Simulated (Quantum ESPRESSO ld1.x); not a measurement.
Species: Np55+. Configuration: [Kr] 4d2. All-electron calculation, Dirac Kohn-Sham, LDA (Slater exchange, Perdew-Zunger correlation), spin-unpolarised, spherical densities, point nucleus; open shells are shared between the two j in proportion to 2j + 1. Program: ld1.x of Quantum ESPRESSO 7.5.

Spin-orbit splittings of the eigenvalues, e(l+1/2) - e(l-1/2), with zeta = 2 splitting/(2l+1) and mean radii in bohr:

| shell | occ. | splitting (eV) | zeta (eV) | <r> j=l-1/2 | <r> j=l+1/2 |
|---|---|---|---|---|---|
| 2p | 6 | 4043 | 2696 | 0.04491 | 0.05525 |
| 3p | 6 | 963.0 | 642.0 | 0.1342 | 0.1518 |
| 3d | 10 | 196.3 | 78.53 | 0.1306 | 0.1358 |
| 4p | 6 | ? | ? | 0.2829 | 0.3089 |
| 4d | 2 | 65.69 | 26.28 | 0.2952 | 0.3022 |

Estimate the 4p splitting.

Answer. 320.8 eV (zeta = 213.9 eV).

Time and hardware: the run behind this took 0.93 s of wall time on one thread (processor not recorded).
